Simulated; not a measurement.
Reactions of `[GeH3][GeH2][SiH2][GeH2][GeH3]`.

Program: an electronic-structure code. Geometries: PBE0-D4/def2-TZVP. ΔE: electronic, gas phase. CCSD(T)/CBS is the MP2 limit (def2-TZVPP, def2-QZVPP) plus CCSD(T) − MP2 in def2-TZVPP, frozen cores. This one scheme is used for every species. Functionals use def2-TZVPP. For Ge outer-core shells are correlated without core-valence functions, which leaves a few kJ/mol of doubt a bond. Scalar relativity is left out up to krypton. One conformer a species, not always the lowest.

| reaction | PBE-D4 (kJ/mol) | ωB97M-V (kJ/mol) |
| --- | --- | --- |
| `[GeH3][GeH2][SiH2][GeH2][GeH3]` + `N=CBO` → `OB/C=[N]/[GeH3]` + `[GeH3][SiH2][GeH2][GeH3]` | 61 | 57 |
| `[GeH3][GeH2][SiH2][GeH2][GeH3]` + `[F][GeH]([F])[F]` → `[F][Ge]([F])([F])[GeH3]` + `[GeH3][SiH2][GeH2][GeH3]` | -4 | -1 |
| `[GeH3][GeH2][SiH2][GeH2][GeH3]` + `C=S` → `S=[CH][GeH3]` + `[GeH3][SiH2][GeH2][GeH3]` | 55 | 54 |
| `[GeH3][GeH2][SiH2][GeH2][GeH3]` + `[SiH3][SiH2][SiH2][SiH3]` → `[SiH3][SiH2][SiH2][GeH3]` + `[SiH3][GeH2][SiH2][GeH2][GeH3]` | 0 | -1 |
| `[GeH3][GeH2][SiH2][GeH2][GeH3]` + `C=C=C[SiH3]` → `C=C=[CH][GeH3]` + `[SiH3][GeH2][SiH2][GeH2][GeH3]` | 26 | 31 |

Q: Give the CCSD(T)/CBS values in the same order. (Estimate.)

A: Computed: 57, 3, 54, -1, 28 kJ/mol.

Largest T1 diagnostic: 0.016, for `C=S`.

Wall times of runs on species here: PBE0-D4/def2-TZVP vibrational analysis (9 runs), 12 s to 5.2 min each. They ran on 2 to 8 threads of various AMD EPYC and Arm Neoverse processors (where recorded), plus one NVIDIA H100 GPU for one of the runs. Some shared hosts and GPUs; development build.
